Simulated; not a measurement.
Isolated molecules relaxed with PBE0-D4/def2-TZVP; ΔE leaves out vibrations. CBS: MP2 limit from def2 TZ/QZ plus the TZ coupled-cluster correction, frozen cores. DFT in def2-TZVPP. HSE06 is defined as in plane-wave codes. For Ge outer-core shells are correlated without core-valence functions, which leaves a few kJ/mol of doubt a bond. Scalar relativity is left out up to krypton. Each species was taken in one conformer, which may not be the lowest.

Consider the substitution at a C–C bond: `C=C[CH2][GeH]([F])[F]` + `BN[SiH3]` → `BN([SiH3])C=C` + `[CH3][GeH]([F])[F]`.

| level | ΔE (eV) |
| --- | --- |
| revPBE-D4 | 0.01 |
| PBE0 | 0.07 |
| HSE06 | 0.07 |
| MP2/def2-QZVPP | 0.07 |

Task: What does CCSD(T)/CBS give? (Best estimate.)

Result: the program gave: +0.08 eV. The listed levels differ from it by -0.07, -0.01, -0.01, -0.01 eV.

Largest T1 diagnostic among the species: 0.013.

In def2-TZVPP, CCSD(T) changes the Hartree–Fock value by −0.08 eV (the triples alone add −0.02 eV) and MP2 changes it by −0.09 eV. The D4 term adds −0.04 eV with B3LYP and −0.02 eV with PBE0; it sums over pairs of atoms, weighted by their polarisabilities, and B3LYP, whose exchange is more repulsive, gets the larger term.

B3LYP here is the variant with VWN-RPA as its local correlation; programs differ in this.

CCSD(T)/CBS has its own doubt, a few kJ/mol and more with outer-core shells, so smaller differences from it don't rank the levels.

Wall-clock times of runs on species here (8 to 13 atoms): revPBE-D4/def2-TZVPP single point (4 runs), 0.85 to 2.8 s each on 2 to 4 threads, plus one NVIDIA H100 GPU for 2 of the runs; PBE0-D4/def2-TZVP vibrational analysis (4 runs), 32 s to 2.4 min each on 2 to 4 threads, plus one NVIDIA H100 GPU for 2 of the runs. They ran on AMD EPYC 7R13 or Arm Neoverse V2 (where recorded). Some hosts and some GPUs were shared with other jobs. The program was a development build.
